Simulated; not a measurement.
Isolated molecules relaxed with PBE0-D4/def2-TZVP; ΔE leaves out vibrations. CBS: MP2 limit from def2 TZ/QZ plus the TZ coupled-cluster correction, frozen cores. This one scheme is used for every species. DFT in def2-TZVPP. HSE06 is defined as in plane-wave codes. No spin–orbit coupling; open shells (•) take unrestricted orbitals. Each species was taken in one conformer, which may not be the lowest.

Consider the hydrogen abstraction from the N–H bond: `N[SiH](N)Cl` + `F[C](F)F`• → `[NH][SiH](N)Cl`• + `FC(F)F`.

Question: Is it downhill or uphill in electronic energy at CCSD(T)/CBS, and by how much? (An estimate is asked.)

Answer: The calculation gave: Uphill: ΔE = +0.33 eV.

Question: What do these levels give: B97M-V, HSE06-D4, BHLYP-D4, ωB97X-V, ωB97M-V, B2PLYP, PBE-QIDH, PBE, BLYP, BHLYP, HF/def2-SVP, MP2/def2-TZVPP? (Estimate.)

Answer: The calculation gave: B97M-V 0.25, HSE06-D4 0.38, BHLYP-D4 0.25, ωB97X-V 0.33, ωB97M-V 0.31, B2PLYP 0.34, PBE-QIDH 0.39, PBE 0.38, BLYP 0.29, BHLYP 0.23, HF/def2-SVP 0.04, MP2/def2-TZVPP 0.46 eV.

Largest T1 diagnostic among the species: 0.014.

At CCSD(T), def2-SVP lies −0.05 eV from the extrapolated value and def2-TZVPP −0.05 eV. In def2-TZVPP, CCSD(T) changes the Hartree–Fock value by +0.23 eV (the triples alone add +0.03 eV) and MP2 changes it by +0.41 eV. Leaving LDA and LC-ωPBE aside and taking each functional with its dispersion term where it has one, the values, not all of them listed here, spread over 0.15 eV, from BHLYP-D4 to PBE-D4. LDA lies +0.18 eV from PBE without D4.

Wall times of runs on species here (4 to 9 atoms): CCSD(T)/def2-SVP single point (4 runs), 0.5 to 6.5 s each; PBE0-D4/def2-TZVPP single point (4 runs), 0.65 to 5.5 s each; wB97X-V/def2-TZVPP single point (4 runs), 1.8 to 14 s each; CCSD(T)/def2-TZVPP single point (4 runs), 4.3 s to 3.1 min each. They ran on 2 to 4 threads of Arm Neoverse V1 or Arm Neoverse V2 (where recorded). Some hosts were shared with other jobs. The program was a development build.
